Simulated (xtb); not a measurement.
xtb input (GFN2-xTB):

```bash
xtb mol.xyz --gfn 2 --ohess tight --chrg 0 --uhf 1
```
mol.xyz:
```
13

C      1.97876147     0.41138389    -0.50204147
C      1.02618600    -0.45952793     0.26357374
B     -0.48254787    -0.13900186     0.10901092
N     -1.48357624    -0.92360220     0.76481052
N     -0.95177908     1.01003868    -0.63912640
H      2.20544306     0.29783172    -1.56580032
H      2.38516680     1.30964381    -0.03829213
H      1.32614448    -0.46864666     1.26019569
H      1.18615532    -1.48530315    -0.14626292
H     -2.41200242    -0.83087831     0.80322795
H     -1.13682762    -1.73983609     1.35978372
H     -1.94010099     1.26530826    -0.75390740
H     -0.30042185     1.60766206    -1.14075271
```

End of the output:

```
       2    193.34    -0.65460 ( 99.55%)    -0.65571 (  0.45%)    -0.65461
       3    220.94    -0.58180 ( 99.74%)    -0.61620 (  0.26%)    -0.58189
   ------------------------------------------------------------------------

   temp. (K)  partition function   enthalpy   heat capacity  entropy
                                   cal/mol     cal/K/mol   cal/K/mol   J/K/mol
 298.15  VIB   55.4                 2974.820     20.467     16.728
         ROT  0.983E+05              888.752      2.981     25.826
         INT  0.545E+07             3863.572     23.448     42.554
         TR   0.578E+27             1481.254      4.968     38.676
         TOT                        5344.8261    28.4160    81.2300   339.8664

       T/K    H(0)-H(T)+PV         H(T)/Eh          T*S/Eh         G(T)/Eh
   ------------------------------------------------------------------------
    298.15    0.851752E-02    0.114269E+00    0.385950E-01    0.756737E-01
   ------------------------------------------------------------------------

         :::::::::::::::::::::::::::::::::::::::::::::::::::::
         ::                  THERMODYNAMIC                  ::
         :::::::::::::::::::::::::::::::::::::::::::::::::::::
         :: total free energy         -15.316470123304 Eh   ::
         ::.................................................::
         :: total energy              -15.392143830858 Eh   ::
         :: zero point energy           0.105751183827 Eh   ::
         :: G(RRHO) w/o ZPVE           -0.030077476272 Eh   ::
         :: G(RRHO) contrib.            0.075673707555 Eh   ::
         :::::::::::::::::::::::::::::::::::::::::::::::::::::

optimized geometry written to: xtbopt.xyz

           -------------------------------------------------
          | TOTAL ENERGY              -15.392143830858 Eh   |
          | TOTAL ENTHALPY            -15.277875124410 Eh   |
          | TOTAL FREE ENERGY         -15.316470123304 Eh   |
          | GRADIENT NORM               0.000203537217 Eh/α |
          | HOMO-LUMO GAP               4.108442535567 eV   |
           -------------------------------------------------

------------------------------------------------------------------------
Note: The following floating-point exceptions are signalling: IEEE_UNDERFLOW_FLAG IEEE_DENORMAL
normal termination of xtb
------------------------------------------------------------------------
 total:
 SCF:
 ANC optimizer:
 analytical hessian:
```
